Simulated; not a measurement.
A nudged elastic band was laid between two geometries of C₂H₉NSiTe (14 atoms, charge 0, multiplicity 1).

Method: RKS BLYP-D4/def2-SVP.

| Property | Result |
| --- | --- |
| movable images | 5 |
| climbing image | yes |
| spring | 5.0 eV/Å² |
| optimiser | quadratic models (default) |
| start path | IDPP |
| force threshold | 0.05 eV/Å |
| iteration limit | 60 |
| end points | relaxed |

First end point:

```xyz
14
Properties=species:S:1:pos:R:3
C -0.950 0.833 0.664
C 0.164 0.223 -0.203
N 1.405 0.984 -0.258
Si 0.541 -1.609 0.222
Te -0.504 0.186 -2.394
H -1.184 1.870 0.343
H -0.611 0.873 1.724
H -1.889 0.245 0.629
H 1.221 1.995 -0.334
H 1.975 0.837 0.587
H 1.551 -2.187 -0.716
H -0.728 -2.403 0.199
H 1.107 -1.651 1.623
H -2.110 -0.225 -2.056
```

Last end point:

```xyz
14
Properties=species:S:1:pos:R:3
C -0.859 0.843 0.881
C 0.178 0.259 -0.081
N 1.389 1.003 -0.049
Si 0.509 -1.612 0.162
Te -0.791 0.361 -2.287
H -1.071 1.907 0.646
H -0.467 0.790 1.920
H -1.817 0.292 0.836
H 2.128 0.661 -0.672
H 1.267 2.016 -0.177
H 1.585 -2.039 -0.789
H -0.748 -2.389 -0.069
H 0.985 -1.857 1.570
H -2.302 -0.266 -1.864
```

(1) What changes between the two ends?

(2) What energy profile does the band end with?

(3) What is the geometry of the highest image?

(4) What are the harmonic wavenumbers there?

The band took 7 iterations and about 7 core-minutes.

Answers

(1) No bond is made or broken. The dihedral Te5–C2–N3–H9 goes from 78 to -62°.

(2) The forces met the threshold. The highest image is number 3 of 0 to 6, 18.6 kJ/mol above the first end and 34.3 kJ/mol above the last; the last end lies 15.6 kJ/mol below the first. A vibrational analysis at the climbing image gives one clearly imaginary mode, 382i cm⁻¹: a first-order saddle point.

```csv
image,path coordinate (Å),energy (kJ/mol),dihedral Te5–C2–N3–H9 (°)
0,0.00,0.0,78
1,0.47,3.1,60
2,0.94,12.6,39
3,1.41,18.6,14
4,1.93,9.3,-15
5,2.44,-8.1,-41
6,2.96,-15.6,-62
```

(3) 
```xyz
14
Properties=species:S:1:pos:R:3
C -0.871 0.778 0.821
C 0.149 0.206 -0.175
N 1.461 0.902 -0.116
Si 0.524 -1.658 0.079
Te -0.669 0.433 -2.301
H -1.079 1.849 0.616
H -0.462 0.696 1.855
H -1.830 0.226 0.803
H 1.625 1.522 -0.919
H 1.476 1.514 0.712
H 1.518 -2.124 -0.935
H -0.729 -2.485 -0.020
H 1.096 -1.837 1.461
H -2.221 -0.049 -1.851
```

(4) 382i, 29, 138, 200, 222, 229, 256, 285, 320, 441, 573, 624, 634, 679, 751, 906, 912, 921, 931, 981, 1059, 1122, 1205, 1346, 1419, 1420, 1577, 2028, 2130, 2141, 2195, 2919, 2994, 3038, 3367, 3446 cm⁻¹.

Time of the run: 3.8 min on 2 threads of Arm Neoverse N1, on a shared host, peak memory 0.19 GiB.
